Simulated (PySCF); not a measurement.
Fill in the blanks.

Species: CF3COOCH3, C3H3F3O2.
SMILES: `COC(=O)C(F)(F)F`

Conformer (atom-mapped SMILES and torsion angles): `[CH3:1][O:2][C:3](=[O:4])[C:5]([F:6])([F:7])[F:8]`: C1–O2–C3–O4 0°, O2–C3–C5–F6 -60°.

```tsv
property	level	value
point group of the GFN2-xTB geometry	GFN2-xTB	Cs
rotational constants A, B, C of the GFN2-xTB geometry	GFN2-xTB	?
dipole moment	PBE0/pcSseg-1	?
HOMO energy	PBE0/pcSseg-1	?
LUMO energy	PBE0/pcSseg-1	?
13C chemical shifts (computed TMS as zero) by class	GIAO PBE0/pcSseg-1	?
1H chemical shifts (computed TMS as zero) by class	GIAO PBE0/pcSseg-1	?
isotropic shieldings of nuclei other than C and H, by class	GIAO PBE0/pcSseg-1	?
```

Gas-phase values; electronic properties from PySCF, density fitting. Geometry: GFN2-xTB, one conformer, isolated molecule. NMR classes are plain means over equivalent atoms (diastereotopic ones count apart unless rotation or inversion swaps them), as if these changed places fast; in this geometry the members of some classes differ.

(1) The LUMO energy?

(2) Give the isotropic shieldings of nuclei other than C and H, by class.

(3) Give the rotational constants A, B, C of the GFN2-xTB geometry.

(4) Give the 13C chemical shifts (computed TMS as zero) by class.

(5) The HOMO energy?

(6) What is the dipole moment?

(7) What are the 1H chemical shifts (computed TMS as zero) by class?

Results:

(1) -0.86 eV.

(2) -99 (1 O), 152 (1 O), 259 (3 F) ppm.

(3) 3.617, 1.512, 1.321 GHz.

(4) 165.0 (1 C), 124.6 (1 C), 55.6 (1 C) ppm.

(5) -9.04 eV.

(6) 3.20 D.

(7) 4.09 (3 H) ppm.

In atomic units the dipole is 1.26 e·bohr (1 au = 2.5417 D). The rotational constants make it an asymmetric top with κ = (2B − A − C)/(A − C) = -0.83, nearer the prolate limit (−1). With B = h/(8π²I), that is 505.379 GHz u Å² over I, the principal moments of inertia are 139.7, 334.2 and 382.5 u Å² (most abundant isotopes).

Run time: the PBE0/pcSseg-1 NMR shielding run behind this (11 atoms in its input) took 12 s on one thread (processor not recorded).
